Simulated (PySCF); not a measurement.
In(F)(Vi)2, C4H6FIn, SMILES C=[CH][In]([F])[CH]=C (B3LYP/def2-SVP optimised geometry):

```
12

In    -0.588    -0.559     0.000
F     -1.124    -2.476     0.019
C     -2.302     0.729     0.000
C     -2.240     2.067    -0.014
H     -3.286     0.243     0.014
H     -3.145     2.688    -0.011
H     -1.293     2.620    -0.028
C      1.555    -0.559     0.000
C      2.189    -1.739     0.039
H      2.136     0.370    -0.028
H      3.286    -1.810     0.044
H      1.642    -2.688     0.067
```

Level of theory: PySCF with B3LYP/def2-TZVP, def2 effective core potentials past Kr.

**Question.** What are the frontier orbital energies and the dipole moment?

**Answer.** HOMO-2 -8.12 eV, HOMO-1 -7.89 eV, HOMO -7.64 eV, LUMO -1.96 eV, LUMO+1 -0.83 eV; dipole moment 3.56 D.

On the same geometry PBE/def2-TZVP, def2 effective core potentials past Kr run with PySCF gives HOMO-2 -7.20 eV, HOMO-1 -7.02 eV, HOMO -6.59 eV, LUMO -2.51 eV, LUMO+1 -1.39 eV; dipole moment 3.40 D.
